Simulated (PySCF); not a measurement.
Al(Me)(OH)2(SH2) (CH₇AlO₂S), SMILES S.[Al]([OH])([OH])[CH3] (of its parts, which are bonded in the computed structure), neutral, multiplicity 1.

Geometry optimised at r2SCAN-D4/def2-SVP. The structure was generated by enumeration; whether it is a known compound was not checked. One conformer was computed; it need not be the lowest.

Method: PySCF 2.14.0 with r2SCAN-D4/def2-SVP.

Frequencies are harmonic and unscaled.

```json
[
 {"mode": "1", "ν (cm⁻¹)": "67", "IR (km/mol)": "2.3", "moving atoms (share of kinetic energy)": "O 57 %, H 18 %, S 16 %"},
 {"mode": "2", "ν (cm⁻¹)": "81", "IR (km/mol)": "26.9", "moving atoms (share of kinetic energy)": "H 32 %, O 24 %, C 20 %, S 17 %"},
 {"mode": "3", "ν (cm⁻¹)": "106", "IR (km/mol)": "3.0", "moving atoms (share of kinetic energy)": "H 90 %"},
 {"mode": "4", "ν (cm⁻¹)": "132", "IR (km/mol)": "8.9", "moving atoms (share of kinetic energy)": "H 36 %, S 32 %, C 13 %, O 11 %, Al 8 %"},
 {"mode": "5", "ν (cm⁻¹)": "167", "IR (km/mol)": "5.7", "moving atoms (share of kinetic energy)": "H 29 %, S 25 %, O 22 %, C 15 %, Al 9 %"},
 {"mode": "6", "ν (cm⁻¹)": "183", "IR (km/mol)": "49.1", "moving atoms (share of kinetic energy)": "H 70 %, O 19 %"},
 {"mode": "7", "ν (cm⁻¹)": "216", "IR (km/mol)": "0.7", "moving atoms (share of kinetic energy)": "H 63 %, O 19 %"},
 {"mode": "8", "ν (cm⁻¹)": "249", "IR (km/mol)": "84.3", "moving atoms (share of kinetic energy)": "Al 45 %, H 29 %, O 24 %"},
 {"mode": "9", "ν (cm⁻¹)": "265", "IR (km/mol)": "33.2", "moving atoms (share of kinetic energy)": "H 78 %, O 18 %"},
 {"mode": "10", "ν (cm⁻¹)": "287", "IR (km/mol)": "120.3", "moving atoms (share of kinetic energy)": "H 62 %, O 20 %, Al 12 %"},
 {"mode": "11", "ν (cm⁻¹)": "397", "IR (km/mol)": "72.3", "moving atoms (share of kinetic energy)": "H 81 %"},
 {"mode": "12", "ν (cm⁻¹)": "403", "IR (km/mol)": "64.6", "moving atoms (share of kinetic energy)": "H 85 %, O 10 %"},
 {"mode": "13", "ν (cm⁻¹)": "546", "IR (km/mol)": "131.9", "moving atoms (share of kinetic energy)": "H 73 %, O 17 %, C 10 %"},
 {"mode": "14", "ν (cm⁻¹)": "593", "IR (km/mol)": "41.8", "moving atoms (share of kinetic energy)": "H 38 %, C 35 %, O 19 %"},
 {"mode": "15", "ν (cm⁻¹)": "619", "IR (km/mol)": "119.7", "moving atoms (share of kinetic energy)": "H 66 %, O 30 %"},
 {"mode": "16", "ν (cm⁻¹)": "652", "IR (km/mol)": "123.8", "moving atoms (share of kinetic energy)": "H 70 %, C 19 %"},
 {"mode": "17", "ν (cm⁻¹)": "673", "IR (km/mol)": "63.3", "moving atoms (share of kinetic energy)": "H 70 %, C 17 %, O 12 %"},
 {"mode": "18", "ν (cm⁻¹)": "808", "IR (km/mol)": "121.9", "moving atoms (share of kinetic energy)": "Al 45 %, O 35 %, H 14 %"},
 {"mode": "19", "ν (cm⁻¹)": "874", "IR (km/mol)": "135.0", "moving atoms (share of kinetic energy)": "Al 48 %, O 40 %, H 11 %"},
 {"mode": "20", "ν (cm⁻¹)": "1190", "IR (km/mol)": "0.1", "moving atoms (share of kinetic energy)": "H 97 %"},
 {"mode": "21", "ν (cm⁻¹)": "1206", "IR (km/mol)": "36.1", "moving atoms (share of kinetic energy)": "H 78 %, C 22 %"},
 {"mode": "22", "ν (cm⁻¹)": "1427", "IR (km/mol)": "0.6", "moving atoms (share of kinetic energy)": "H 95 %"},
 {"mode": "23", "ν (cm⁻¹)": "1429", "IR (km/mol)": "2.0", "moving atoms (share of kinetic energy)": "H 96 %"},
 {"mode": "24", "ν (cm⁻¹)": "2582", "IR (km/mol)": "85.4", "moving atoms (share of kinetic energy)": "H 97 %"},
 {"mode": "25", "ν (cm⁻¹)": "2694", "IR (km/mol)": "9.1", "moving atoms (share of kinetic energy)": "H 97 %"},
 {"mode": "26", "ν (cm⁻¹)": "3019", "IR (km/mol)": "6.1", "moving atoms (share of kinetic energy)": "H 97 %"},
 {"mode": "27", "ν (cm⁻¹)": "3115", "IR (km/mol)": "10.7", "moving atoms (share of kinetic energy)": "H 91 %, C 9 %"},
 {"mode": "28", "ν (cm⁻¹)": "3122", "IR (km/mol)": "10.9", "moving atoms (share of kinetic energy)": "H 91 %, C 9 %"},
 {"mode": "29", "ν (cm⁻¹)": "3917", "IR (km/mol)": "73.7", "moving atoms (share of kinetic energy)": "H 94 %"},
 {"mode": "30", "ν (cm⁻¹)": "3936", "IR (km/mol)": "64.6", "moving atoms (share of kinetic energy)": "H 94 %"}
]
```
